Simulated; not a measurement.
`O/C=N/[SiH3]` + NH₃ → `N/C=N/[SiH3]` + H₂O  (substitution at a C–O bond)

Computed with an electronic-structure code on PBE0-D4/def2-TZVP structures; ΔE is electronic, products minus reactants. CCSD(T)/CBS is the MP2 limit (def2-TZVPP, def2-QZVPP) plus CCSD(T) − MP2 in def2-TZVPP, frozen cores. This one scheme is used for every species. Double bonds are as drawn, so ΔE can hold a change between cis and trans. DFT in def2-TZVPP. HSE06 is defined as in plane-wave codes. Each species was taken in one conformer, which may not be the lowest.

`O/C=N/[SiH3]`:

```xyz
9

O    -1.769    0.800    1.484
C    -0.984    0.516    0.442
N     0.077   -0.147    0.539
Si    1.122   -0.537   -0.780
H    -1.351    0.403    2.263
H    -1.412    0.944   -0.471
H     0.617    0.009   -2.076
H     2.469    0.026   -0.512
H     1.231   -2.014   -0.888
```

NH₃:

```xyz
4

N     0.280   -0.012    0.025
H    -0.185   -0.378    0.846
H    -0.046    0.938   -0.103
H    -0.050   -0.548   -0.768
```

`N/C=N/[SiH3]`:

Z-matrix (Å, degrees):
```
Si
N 1 1.715
H 1 1.487 2 110.0
H 1 1.499 2 112.1 3 -120.6
H 1 1.487 2 110.0 3 118.8
C 2 1.268 1 124.4 3 120.4
N 6 1.349 2 123.3 1 -180.0
H 6 1.102 2 124.3 1 0.0
H 7 1.002 6 121.4 2 -179.7
H 7 1.006 6 119.0 2 -0.2
```

H₂O:

Z-matrix (Å, degrees):
```
O
H 1 0.960
H 1 0.960 2 105.1
```

```tsv
level	ΔE (kcal/mol)
revPBE-D4	-1.9
B97M-V	-0.6
HSE06-D4	-2.1
PBE-QIDH	-1.8
PBE0	-1.8
LC-ωPBE	-1.5
SCS-MP2/def2-TZVPP	-1.0
CCSD/def2-TZVPP	-0.7
```

Problem. What does CCSD(T)/CBS give? (An estimate is asked.)

Solution. The calculation gave: -1.7 kcal/mol. The listed levels differ from it by -0.2, 1.1, -0.4, -0.1, -0.1, 0.2, 0.7, 1.0 kcal/mol.

Largest T1 diagnostic among the species: 0.014.

At CCSD(T), def2-SVP lies +2.4 kcal/mol from the extrapolated value and def2-TZVPP +1.1 kcal/mol. Leaving LDA and LC-ωPBE aside and taking each functional with its dispersion term where it has one, the values spread over 1.4 kcal/mol, from PBE0-D4 to B97M-V. LDA lies −1.2 kcal/mol from PBE without D4.

CCSD(T)/CBS has its own doubt, a few kJ/mol and more with outer-core shells, so smaller differences from it don't rank the levels.

Wall-clock times of runs on species here (3 to 10 atoms): revPBE-D4/def2-TZVPP single point (4 runs), 0.2 to 2.3 s each; CCSD(T)/def2-SVP single point (4 runs), 0.15 to 3.1 s each; LC-wPBE/def2-TZVPP single point (3 runs), 0.75 to 2.9 s each; CCSD(T)/def2-QZVPP single point (2 runs), 1.4 to 10 s each; CCSD(T)/def2-TZVPP single point (4 runs), 0.3 to 84 s each; PBE0-D4/def2-TZVP vibrational analysis (4 runs), 0.8 s to 2.1 min each. They ran on 2 threads of various AMD EPYC, Arm Neoverse and Intel Xeon processors (where recorded). Some hosts were shared with other jobs. The program was a development build.
